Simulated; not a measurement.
`C=C[O][AlH][SnH3]` and `C=COBO` differ in one atom or group.

PBE0-D4/def2-TZVP geometries, multiplicity 1. Each molecule was computed in one conformer, which needn't be the lowest.

Elements past krypton have def2 core potentials.

```csv
property,`C=C[O][AlH][SnH3]`
LUMO energy (PBE/def2-TZVPP) / eV,-2.51
size of the dipole moment (B3LYP/def2-TZVPP) / D,0.75
LUMO energy (PBE0/def2-TZVPP) / eV,-1.78
HOMO–LUMO gap (B3LYP/def2-TZVPP) / eV,4.77
HOMO energy (B3LYP/def2-TZVPP) / eV,-6.73
size of the dipole moment (ωB97M-V/def2-TZVPP) / D,0.77
```

(1) What does the change do to each property? (Estimate.)

Answers

(1) Computed: 
```
                                          property  `C=COBO`  shift
                 LUMO energy (PBE/def2-TZVPP) / eV     -0.84   1.67
  size of the dipole moment (B3LYP/def2-TZVPP) / D      1.70   0.95
                LUMO energy (PBE0/def2-TZVPP) / eV      0.19   1.97
             HOMO–LUMO gap (B3LYP/def2-TZVPP) / eV      6.97   2.20
               HOMO energy (B3LYP/def2-TZVPP) / eV     -7.04  -0.31
size of the dipole moment (ωB97M-V/def2-TZVPP) / D      1.70   0.93
```

With PBE0 the HOMO falls by 0.32 eV and the LUMO rises by 1.97 eV, so the gap widens by about 2.29 eV. PBE moves the HOMO by -0.28 eV and ωB97M-V by -0.33 eV. Dipoles are sizes alone; their direction can turn.

B3LYP here is the variant with VWN-RPA as its local correlation; programs differ in this.

Positive LUMOs are unbound, so they and the gaps depend on the basis.

Wall-clock times of runs on species here (10 to 12 atoms): PBE0-D4/def2-TZVPP single point (2 runs), 2.9 to 3.2 s each on 2 threads, plus one NVIDIA H100 GPU for one of the runs; PBE0-D4/def2-TZVP vibrational analysis, 2.6 min on 2 threads. They ran on AMD EPYC 7R13 or Arm Neoverse V2. The hosts and some GPUs were shared with other jobs. The program was a development build.
